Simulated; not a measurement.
All-electron atom: Fr2+ in [Hg] 6p5. All-electron calculation, non-relativistic Kohn-Sham, PBEsol, spin-polarised, spherical densities, point nucleus; open shells are filled with parallel spins first (spin-orbit coupling, left out, can overturn this in heavy ions); relativity is left out, which matters for an element this heavy. Program: a radial shooting solver on a logarithmic mesh with Libxc functionals.

Unscreened Slater integrals over Kohn-Sham orbitals (hartree). They are taken over the spin-up orbitals.

\begin{tabular}{lr}
integral & value \\ \hline
F0(6p,6p) & 0.40922 \\
F2(6p,6p) & 0.22523 \\
F0(6p,6s) & 0.43317 \\
G1(6p,6s) & 0.29591 \\
F0(6p,5d) & 0.50196 \\
F2(6p,5d) & 0.15745 \\
G1(6p,5d) & 0.044864 \\
G3(6p,5d) & 0.043190 \\
F0(6s,6s) & 0.46354 \\
F0(6s,5d) & 0.55784 \\
G2(6s,5d) & 0.068342 \\
F0(5d,5d) & 0.88135 \\
F2(5d,5d) & 0.46745 \\
F4(5d,5d) & 0.31688 \\
\end{tabular}

Derived for the open shells (J is the average intra-shell exchange parameter used in DFT+U). 6p: J = F2/5 = 0.04505 hartree.

Cost: the calculation behind this needed 0.15 s (wall time) on one thread (processor not recorded).
